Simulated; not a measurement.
Ionisation ladder of neptunium, from Np XXIII to Np XLIV. Each ion is in the ground configuration listed by NIST, and IE = E(next ion) - E(this ion). Calculated with a radial shooting solver on a logarithmic mesh with Libxc functionals: scalar-relativistic Kohn-Sham, PBEsol, spin-polarised, spherical densities, finite nucleus; open shells are filled with parallel spins first (spin-orbit coupling, left out, can overturn this in heavy ions); Fermi nuclear charge, rms radius 5.7436 fm.

Np XXIII: configuration [Xe] 4f14 5d3; E (hartree) -28566.5882; IE, Delta-SCF (eV) 562.32; -e(HOMO) (eV) 548.02; HOMO 5d up; <r> HOMO (bohr) 0.758; IE, NIST (eV) 565; kind theory; error (eV) -2.7
Np XXIV: configuration [Xe] 4f14 5d2; E (hartree) -28545.9233; IE, Delta-SCF (eV) 591.76; -e(HOMO) (eV) 577.37; HOMO 5d up; <r> HOMO (bohr) 0.751; IE, NIST (eV) 596; kind theory; error (eV) -4.2
Np XXV: configuration [Xe] 4f14 5d1; E (hartree) -28524.1764; IE, Delta-SCF (eV) 621.40; -e(HOMO) (eV) 606.93; HOMO 5d up; <r> HOMO (bohr) 0.744; IE, NIST (eV) 626; kind theory; error (eV) -4.6
Np XXVI: configuration [Xe] 4f14; E (hartree) -28501.3404; IE, Delta-SCF (eV) 782.40; -e(HOMO) (eV) 766.79; HOMO 5p; <r> HOMO (bohr) 0.676; IE, NIST (eV) 770; kind theory; error (eV) +12.4
Np XXVII: configuration [Kr] 4d10 4f14 5s2 5p5; E (hartree) -28472.5876; IE, Delta-SCF (eV) 814.85; -e(HOMO) (eV) 799.28; HOMO 5p down; <r> HOMO (bohr) 0.671; IE, NIST (eV) 810; kind theory; error (eV) +4.8
Np XXVIII: configuration [Kr] 4d10 4f14 5s2 5p4; E (hartree) -28442.6426; IE, Delta-SCF (eV) 847.12; -e(HOMO) (eV) 831.68; HOMO 5p down; <r> HOMO (bohr) 0.666; IE, NIST (eV) 850; kind theory; error (eV) -2.9
Np XXIX: configuration [Kr] 4d10 4f14 5s2 5p3; E (hartree) -28411.5115; IE, Delta-SCF (eV) 887.86; -e(HOMO) (eV) 871.80; HOMO 5p up; <r> HOMO (bohr) 0.662; IE, NIST (eV) 880; kind theory; error (eV) +7.9
Np XXX: configuration [Kr] 4d10 4f14 5s2 5p2; E (hartree) -28378.8832; IE, Delta-SCF (eV) 921.30; -e(HOMO) (eV) 905.29; HOMO 5p up; <r> HOMO (bohr) 0.657; IE, NIST (eV) 980; kind theory; error (eV) -58.7
Np XXXI: configuration [Kr] 4d10 4f14 5s2 5p1; E (hartree) -28345.0261; IE, Delta-SCF (eV) 954.52; -e(HOMO) (eV) 938.67; HOMO 5p up; <r> HOMO (bohr) 0.653; IE, NIST (eV) 1020; kind theory; error (eV) -65.5
Np XXXII: configuration [Kr] 4d10 4f14 5s2; E (hartree) -28309.9481; IE, Delta-SCF (eV) 1118.6; -e(HOMO) (eV) 1101.3; HOMO 5s; <r> HOMO (bohr) 0.599; IE, NIST (eV) 1130; kind theory; error (eV) -11.4
Np XXXIII: configuration [Kr] 4d10 4f14 5s1; E (hartree) -28268.8405; IE, Delta-SCF (eV) 1158.2; -e(HOMO) (eV) 1140.8; HOMO 5s up; <r> HOMO (bohr) 0.596; IE, NIST (eV) 1170; kind theory; error (eV) -11.8
Np XXXIV: configuration [Kr] 4d10 4f14; E (hartree) -28226.2772; IE, Delta-SCF (eV) 1367.3; -e(HOMO) (eV) 1335.9; HOMO 4f; <r> HOMO (bohr) 0.331; IE, NIST (eV) 1280; kind theory; error (eV) +87.3
Np XXXV: configuration [Kr] 4d10 4f13; E (hartree) -28176.0293; IE, Delta-SCF (eV) 1431.6; -e(HOMO) (eV) 1399.8; HOMO 4f down; <r> HOMO (bohr) 0.328; IE, NIST (eV) 1360; kind theory; error (eV) +71.6
Np XXXVI: configuration [Kr] 4d10 4f12; E (hartree) -28123.4179; IE, Delta-SCF (eV) 1496.9; -e(HOMO) (eV) 1464.6; HOMO 4f down; <r> HOMO (bohr) 0.325; IE, NIST (eV) 1430; kind theory; error (eV) +66.9
Np XXXVII: configuration [Kr] 4d10 4f11; E (hartree) -28068.4061; IE, Delta-SCF (eV) 1563.2; -e(HOMO) (eV) 1530.5; HOMO 4f down; <r> HOMO (bohr) 0.321; IE, NIST (eV) 1510; kind theory; error (eV) +53.2
Np XXXVIII: configuration [Kr] 4d10 4f10; E (hartree) -28010.9579; IE, Delta-SCF (eV) 1630.5; -e(HOMO) (eV) 1597.3; HOMO 4f down; <r> HOMO (bohr) 0.318; IE, NIST (eV) 1590; kind theory; error (eV) +40.5
Np XXXIX: configuration [Kr] 4d10 4f9; E (hartree) -27951.0380; IE, Delta-SCF (eV) 1698.7; -e(HOMO) (eV) 1665.0; HOMO 4f down; <r> HOMO (bohr) 0.315; IE, NIST (eV) 1670; kind theory; error (eV) +28.7
Np XL: configuration [Kr] 4d10 4f8; E (hartree) -27888.6124; IE, Delta-SCF (eV) 1767.8; -e(HOMO) (eV) 1733.7; HOMO 4f down; <r> HOMO (bohr) 0.312; IE, NIST (eV) 1740; kind theory; error (eV) +27.8
Np XLI: configuration [Kr] 4d10 4f7; E (hartree) -27823.6477; IE, Delta-SCF (eV) 1854.9; -e(HOMO) (eV) 1819.8; HOMO 4f up; <r> HOMO (bohr) 0.308; IE, NIST (eV) 1820; kind theory; error (eV) +34.9
Np XLII: configuration [Kr] 4d10 4f6; E (hartree) -27755.4825; IE, Delta-SCF (eV) 1926.9; -e(HOMO) (eV) 1891.4; HOMO 4f up; <r> HOMO (bohr) 0.305; IE, NIST (eV) 1910; kind theory; error (eV) +16.9
Np XLIII: configuration [Kr] 4d10 4f5; E (hartree) -27684.6702; IE, Delta-SCF (eV) 1999.9; -e(HOMO) (eV) 1963.9; HOMO 4f up; <r> HOMO (bohr) 0.302; IE, NIST (eV) 1990; kind theory; error (eV) +9.9
Np XLIV: configuration [Kr] 4d10 4f4; E (hartree) -27611.1760; IE, Delta-SCF (eV) 2073.8; -e(HOMO) (eV) 2037.4; HOMO 4f up; <r> HOMO (bohr) 0.300; IE, NIST (eV) 2070; kind theory; error (eV) +3.8

Reference values: NIST Atomic Spectra Database (exp. = measured, semi-emp. = semi-empirical, theory = theoretical value adopted there). The ionisation energy per charge of the ion left behind rises most, in proportion, at Np XXVI ([Xe] 4f14), from 24.856 to 30.092 eV. Open shells are spherical and high-spin; term and fine-structure splittings are not resolved. Spin-orbit splitting is averaged out at the scalar-relativistic level.

Cost: 23 timed runs behind this needed 0.18 to 0.25 s of wall time each (median 0.21 s), on one thread (processor not recorded).
